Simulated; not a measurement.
Results at the PBE0-D4/def2-TZVP geometry: size of the dipole moment (ωB97M-V/def2-TZVPP) 1.87 D; HOMO–LUMO gap (ωB97M-V/def2-TZVPP) 8.81 eV; HOMO–LUMO gap (PBE0/def2-TZVPP) 4.53 eV.

Task: Which molecule gave them?
A. `C1CSS1`
B. `[SiH3]B[CH2][SnH3]`
C. `CC1SS1`
D. `C1O[SiH2][GeH2][O]1`

Result: C. The others give `C1CSS1`: 2.42, 8.69, 4.43; `[SiH3]B[CH2][SnH3]`: 2.03, 10.47, 6.43; `C1O[SiH2][GeH2][O]1`: 1.53, 11.24, 7.24.

Wall-clock times of runs on species here: PBE0-D4/def2-TZVP vibrational analysis (3 runs), 96 s to 3.9 min each. They ran on 2 to 4 threads of Arm Neoverse V1 or Arm Neoverse V2 (where recorded). Some shared hosts; development build.
